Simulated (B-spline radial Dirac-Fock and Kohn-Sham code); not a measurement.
**Ionisation of each subshell: Sg⁶⁶⁺**

System: seaborgium as Sg⁶⁶⁺, [Kr] 4d4 (predicted ground configuration); nuclear rms radius 5.9666 fm (A = 269).

Input file task.json (cfg lists n, l and occupation; rrms is the nuclear radius in fm):

```json
{"items": [{
  "Z": 106,
  "q": 66,
  "cfg": [[1, 0, 2], [2, 0, 2], [2, 1, 6], [3, 0, 2], [3, 1, 6], [3, 2, 10], [4, 0, 2], [4, 1, 6], [4, 2, 4]],
  "A": 269,
  "rrms": 5.9666,
  "do": ["binding"]
}]}
```

Launch: `python xray_run.py task.json out`

Level of theory: Dirac-Fock energy differences between relaxed states, corrected for Breit and QED terms; a B-spline atomic structure program. Correlation and solid-state effects are left out. Energies are counted from the vacuum level.

All terms are in eV, carry their sign (relaxation lowers the binding energy) and add up to the binding energy; ⟨r⟩ is the mean radius of the orbital in the initial state.

```csv
subshell,−ε (Koopmans),relaxation,Gaunt,retardation,self-energy,vacuum polarisation,binding energy,⟨r⟩ (bohr)
K (1s),170159.4,-78.44,-890.36,87.32,-627.19,197.72,168848.4,0.011
L1 (2s),37130.8,-31.18,-120.82,10.29,-114.67,35.95,36910.3,0.045
L2 (2p1/2),36117.8,-37.98,-197.19,15.64,-20.18,7.25,35885.3,0.035
L3 (2p3/2),28130.5,-28.76,-114.18,29.26,-10.65,-0.95,28005.2,0.048
M1 (3s),12727.5,-8.20,-27.99,2.70,-27.48,8.84,12675.4,0.116
M2 (3p1/2),12269.3,-9.55,-43.56,2.88,-5.67,2.00,12215.4,0.108
M3 (3p3/2),10292.7,-6.89,-25.26,6.70,-3.25,-0.30,10263.7,0.129
M4 (3d3/2),9609.7,-9.30,-19.14,1.91,1.36,-0.34,9584.2,0.110
M5 (3d5/2),9248.4,-8.35,-13.91,2.11,0.51,-0.31,9228.5,0.116
N1 (4s),5944.2,-1.30,-9.50,1.06,-9.06,2.93,5928.3,0.236
N2 (4p1/2),5724.3,-1.50,-14.19,1.05,-1.84,0.68,5708.5,0.230
N3 (4p3/2),5060.9,-1.07,-8.30,2.42,-1.11,-0.11,5052.8,0.261
"N4,5 (4d)",4685.1,-1.18,-5.06,0.89,0.24,-0.11,4679.8,0.256
```

For the deepest level, K (1s), the Breit terms make up -0.476 % of the binding energy, QED -0.254 % and orbital relaxation -0.046 %.

Spin-orbit splittings: 2p 7880.1 eV, 3p 1951.7 eV, 3d 355.7 eV, 4p 655.7 eV.

Going to the tabulated ground configuration of the next ion removes an electron from N4,5 (4d), computed at 4679.8 eV. NIST lists 4750 ± 40 eV as the ionisation energy of this species (theoretical), +70.15 eV from the computed value. Where a p, d or f shell is open in either ion the computed value averages over both j values and all terms, while the table refers to the lowest levels; that difference holds spin-orbit splitting (largest in heavy or highly charged ions), term energies where several electrons share open shells, and correlation, and it can reach 10 % or more.
